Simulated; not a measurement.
Reactions of `C=[CH][GeH2][SiH3]`.

Program: an electronic-structure code. Geometries: PBE0-D4/def2-TZVP. ΔE: electronic, gas phase. CCSD(T)/CBS adds triple-zeta CCSD(T) − MP2 to the extrapolated MP2 energy (def2 sets, frozen cores). This one scheme is used for every species. Elements past krypton have def2 core potentials. For Ge, Sn outer-core shells are correlated without core-valence functions, which leaves a few kJ/mol of doubt a bond. Scalar relativity is left out up to krypton. Each species was taken in one conformer, which may not be the lowest.

Problem. Order these by ΔE at CCSD(T)/CBS, lowest first. (An estimate is asked.)
A. `C=[CH][GeH2][SiH3]` + `C[NH][SnH2][F]` → `C[NH][GeH2][SiH3]` + `C=[CH][SnH2][F]`
B. `C=[CH][GeH2][SiH3]` + `[NH2][GeH2][F]` → `C=C[NH][GeH2][F]` + `[SiH3][GeH3]`
C. `C=[CH][GeH2][SiH3]` + `C=C[Si](F)(F)F` → `F[Si](F)(F)[SiH3]` + `C=[CH][GeH2][CH]=C`
D. `C=[CH][GeH2][SiH3]` + `F[SiH2]C[SiH](F)F` → `F[SiH2][GeH2][SiH3]` + `C=CC[SiH](F)F`
E. `C=[CH][GeH2][SiH3]` + `[OH][Al]([F])[Cl]` → `[F][Al]([SiH3])[Cl]` + `C=[CH][GeH2][OH]`
F. `C=[CH][GeH2][SiH3]` + `COCO` → `C=COCOC` + `[SiH3][GeH3]`
G. `C=[CH][GeH2][SiH3]` + `[OH][Sn][OH]` → `[OH][Sn][O][SiH3]` + `C=[CH][GeH3]`
H. `C=[CH][GeH2][SiH3]` + PH₃ → `[SiH3]P` + `C=[CH][GeH3]`

Solution. G (-0.91 eV), H (-0.02 eV), A (+0.13 eV), D (+0.22 eV), B (+0.31 eV), F (+0.44 eV), C (+0.54 eV), E (+1.18 eV).

Largest T1 diagnostic: 0.018, for `[OH][Sn][OH]`.

Wall-clock times of runs on species here (4 to 14 atoms): PBE0-D4/def2-TZVP relaxation (23 runs), 2.5 to 77 s each on 2 to 4 threads, plus one NVIDIA H100 GPU for one of the runs; PBE0-D4/def2-TZVP vibrational analysis (15 runs), 8.5 s to 5.9 min each on 2 to 4 threads. They ran on various AMD EPYC, Arm Neoverse and Intel Xeon processors (where recorded). Some hosts and some GPUs were shared, and the program was a development build.
